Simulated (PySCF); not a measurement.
Geometry (Å), X unknown:
```json
{"atom": "N1", "x": "1.61", "y": "1.46", "z": "-0.39"}
{"atom": "C2", "x": "0.82", "y": "0.64", "z": "-0.18"}
{"atom": "C3", "x": "-0.16", "y": "-0.41", "z": "0.07"}
{"atom": "F4", "x": "-0.21", "y": "-1.28", "z": "-0.95"}
{"atom": "X5", "x": "-2.11", "y": "0.47", "z": "0.41"}
{"atom": "H6", "x": "0.09", "y": "-0.94", "z": "1.01"}
```

Total charge 0, multiplicity 1, PBE0-D3(BJ)/def2-SVP geometry.

GIAO shieldings of the other atoms, PBE0, x2c-TZVPall-2c with free s on X and pcSseg-1 elsewhere, two-component X2C with screened spin–orbit coupling, gas phase (PySCF).

```tsv
atoms	spin-free (ppm)	with spin–orbit (ppm)
F4	353.9	357.4
N1	-66.0	-62.6
C2	64.5	64.8
C3	103.4	149.0
H6	24.61	24.34
```

The difference holds spin–orbit coupling and the nuclei's own spin-dependent field terms, which count from fluorine on.

**Question.** What is X, and roughly what is its own shielding with spin–orbit coupling?

**Answer.** X is iodine (I); σ = 4233 ppm at X5. The compound is Fluoroiodoacetonitrile, C$_{2}$HFIN.

Timing: of two timed runs behind this (inputs of 6 atoms), the shorter needed 48 s of wall time and the longer 2.8 min, on one thread of Arm Neoverse N1. The hosts were shared, so the times are rough.
